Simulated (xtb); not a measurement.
I, charge -1, singlet (a state made from the parent by changing its charge); GFN0-xTB (xtb 6.7.1).

Here is a job for xtb.
```
$ xtb mol.xyz --gfn 0 --chrg -1 --uhf 0 --json

# file mol.xyz
1

I      0.00000000     0.00000000     0.00000000
```

What the program printed (banner, timings and long lists left out):

```
   ID    Z sym.   atoms
    1   53 I      1

           -------------------------------------------------
          |                Calculation Setup                |
           -------------------------------------------------

           -------------------------------------------------
          |                 G F N 0 - x T B                 |
           -------------------------------------------------

          ...................................................
          :                      SETUP                      :
          :.................................................:
          :  # basis functions                  10          :
          :  # atomic orbitals                   9          :
          :  # shells                            3          :
          :  # electrons                         8          :
          :  electronic temp.          300.0000000     K    :
          :  accuracy                    1.0000000          :
          :  -> integral cutoff          0.2500000E+02      :
          :  -> integral neglect         0.1000000E-07      :
          ...................................................

         :::::::::::::::::::::::::::::::::::::::::::::::::::::
         ::                     SUMMARY                     ::
         :::::::::::::::::::::::::::::::::::::::::::::::::::::
         :: total energy              -4.738116800742 Eh    ::
         :: gradient norm              0.000000000000 Eh/a0 ::
         :: HOMO-LUMO gap             10.051786200000 eV    ::
         ::.................................................::
         :: H0 energy                 -3.803940064418 Eh    ::
         :: repulsion energy           0.000000000000 Eh    ::
         :: electrostat energy        -0.934176736324 Eh    ::
         :: -> Gsolv                   0.000000000000 Eh    ::
         ::    -> Gsasa                0.000000000000 Eh    ::
         ::    -> Gshift               0.000000000000 Eh    ::
         :: dispersion energy          0.000000000000 Eh    ::
         :: short-range corr.          0.000000000000 Eh    ::
         :: add. restraining           0.000000000000 Eh    ::
         :: total charge              -1.000000000000 e     ::
         :::::::::::::::::::::::::::::::::::::::::::::::::::::

           -------------------------------------------------
          |                Property Printout                |
           -------------------------------------------------

    * Orbital Energies and Occupations

         #    Occupation            Energy/Eh            Energy/eV
      -------------------------------------------------------------
         1        2.0000           -0.6498537             -17.6834
         2        2.0000           -0.4173721             -11.3573
         3        2.0000           -0.4173721             -11.3573
         4        2.0000           -0.4173721             -11.3573 (HOMO)
         5                         -0.0479758              -1.3055 (LUMO)
         6                         -0.0479758              -1.3055
         7                         -0.0479758              -1.3055
         8                         -0.0479758              -1.3055
         9                         -0.0479758              -1.3055
      -------------------------------------------------------------
                  HL-Gap            0.3693963 Eh           10.0518 eV
             Fermi-level            0.0000000 Eh            0.0000 eV

     #   Z          covCN         q      C6AA      α(0)
     1  53 I        0.000    -1.000   432.867    35.991

 Mol. C6AA /au·bohr⁶  :        432.867175
 Mol. C8AA /au·bohr⁸  :      39758.636337
 Mol. α(0) /au        :         35.991300

Wiberg/Mayer (AO) data.
largest (>0.10) Wiberg bond orders for each atom

 ---------------------------------------------------------------------------
     #   Z sym  total        # sym  WBO       # sym  WBO       # sym  WBO
 ---------------------------------------------------------------------------
     1  53 I    0.000
 ---------------------------------------------------------------------------

 dipole moment from electron density (au)
     X       Y       Z
   0.0000   0.0000   0.0000  total (Debye):    0.000

           -------------------------------------------------
          | TOTAL ENERGY               -4.738116800742 Eh   |
          | GRADIENT NORM               0.000000000000 Eh/α |
          | HOMO-LUMO GAP              10.051786200000 eV   |
           -------------------------------------------------

normal termination of xtb
```
